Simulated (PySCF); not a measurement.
Ga2(mu-Cl)2(Me)4 (C₄H₁₂Cl₂Ga₂), SMILES [CH3][Ga]([CH3])[Cl].[CH3][Ga]([CH3])[Cl] (of the two monomers; the molecule is their bridged dimer), neutral, multiplicity 1.

The structure is a stationary point at PBE0-D3(BJ)/def2-SVP. The isomer is the one that the SMILES or the coordinates give; other isomers of the formula were not compared.

Level of theory: TDA-PBE/def2-SVP run with PySCF.

Vertical excitations. The molecule is in vacuum. State labels are in the subgroup C2v.

```tsv
state	symmetry	energy (eV)	λ (nm)	f	main pairs
S1	B2	5.92	209	0.000	HOMO→LUMO 100 %
S2	A2	6.37	195	0.000	HOMO−1→LUMO 99 %
S3	B1	6.44	193	0.000	HOMO→LUMO+2 92 %
S4	A1	6.46	192	0.099	HOMO→LUMO+1 87 %
S5	A2	6.78	183	0.000	HOMO−2→LUMO 100 %
S6	B1	6.80	182	0.000	HOMO−1→LUMO+1 59 %, HOMO→LUMO+3 38 %
T1	B2	5.79	214	0	HOMO→LUMO 100 %
T2	A1	6.07	204	0	HOMO→LUMO+1 95 %
```
Triplets are in the Tamm–Dancoff approximation.
